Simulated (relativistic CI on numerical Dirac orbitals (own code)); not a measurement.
**Lv²⁺: what numerical and physical settings do to a radial Dirac CI calculation**

Reference input:

```
atom Lv  Z=116  charge=2  electrons=114
nucleus A=293  rms_radius_fm=6.1226
hamiltonian dirac-coulomb  breit=on  qed=on  c_scale=1
orbitals kli  potential=per-configuration
slater_scale 1
correlation none
mixing on
grid step=0.0125 r_max=131.3
scf mixing=0.4 start=green max_iterations=150 tolerance=2e-08 node_fill=0.05
configurations
  [Rn] 5f14 6d10 7s2 7p2
  [Rn] 5f14 6d10 7s2 7p 7d
  [Rn] 5f14 6d10 7s2 7p 8s
  [Rn] 5f14 6d10 7s 7p3
  [Rn] 5f14 6d10 7s2 7p 7f
end
```

Computed lowest total energy -52049.11475 Ha, first excitation 61469.9 cm⁻¹, 67 SCF steps. Runs with settings changed; * marks those that are bad on purpose:

```
                            Changed    Outcome  Lowest level   ΔE (Ha)  First excitation (cm⁻¹)  SCF steps                                                           Message
                   Slater scale 0.6  converged    7s²7p² ³P0  -0.00338                  63816.2         67                                                                  
   node fill of the KLI weights 0.5  converged    7s²7p² ³P0    -0.016                  65088.7         67                                                                  
                 iteration limit 30  converged    7s²7p² ³P0         0                  61469.9         67                                                                  
configuration list: no such shell *    refused                                                           0  configuration [Rn] 5f14 6d10 7s2 7p 2d: l must be smaller than n
                   Slater scale 5 *  converged    7s²7p² ³P0  -0.00129                  37082.9         67
```

With so few configurations and no correlation, terms lie too far apart (by 10 to 50 % near neutrality), their order can be wrong, and levels of other configurations are missing.
